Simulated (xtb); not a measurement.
C3H7O (SMILES CC(C)[O]), doublet, at a GFN2-xTB geometry, atoms displaced at random by about 0.06 Å a coordinate; GFN2-xTB (xtb 6.7.1).

Starting point, a job that works:

The xtb input:
```
$ xtb mol.xyz --gfn 2 --chrg 0 --uhf 1 --opt --json

# file mol.xyz
11

O      0.02006858     1.39988238    -0.07426759
C     -0.10161400     0.23554119     0.20464471
H     -0.07915649     0.00207819     1.44974803
C     -1.31685978    -0.38491321    -0.10993780
C      1.29673962    -0.67167872    -0.13929590
H     -1.32634645    -0.64067680    -1.20007667
H      1.21513294    -0.78910773    -1.23295705
H     -2.30894403     0.11065632     0.12198274
H      2.15299041    -0.14955515     0.19707471
H     -1.49604332    -1.57611462     0.25894302
H      1.20267299    -1.76574516     0.24522917
```

It converges to -13.96306 Eh.

Edit:
```diff
-$ xtb mol.xyz --gfn 2 --chrg 0 --uhf 1 --opt --json
+$ xtb mol.xyz --gfn 2 --chrg 0 --uhf 1 --opt --gnf2 --json
```

Question: What does the program do after this edit?

Answer: An option is misspelt. The program ignores the option; the run is otherwise unchanged.

Edit:
```diff
-$ xtb mol.xyz --gfn 2 --chrg 0 --uhf 1 --opt --json
+$ xtb mol.xyz --gfn 3 --chrg 0 --uhf 1 --opt --json
```

Question: What does the program do after this edit?

Answer: --gfn 3 names no method. The program accepts it and gives the same energy as the correct input, -13.96306 Eh, so here the slip does no harm.

Edit:
```diff
-$ xtb mol.xyz --gfn 2 --chrg 0 --uhf 1 --opt --json
+$ xtb mol.xyz --gfn 2 --chrg 0 --uhf 1 --opt --iterations 3 --json
```

Question: Predict the outcome of the edited job.

Answer: --iterations 3 is too few SCF cycles. The run doesn't converge: `-1- scf: Self consistent charge iterator did not converge`.
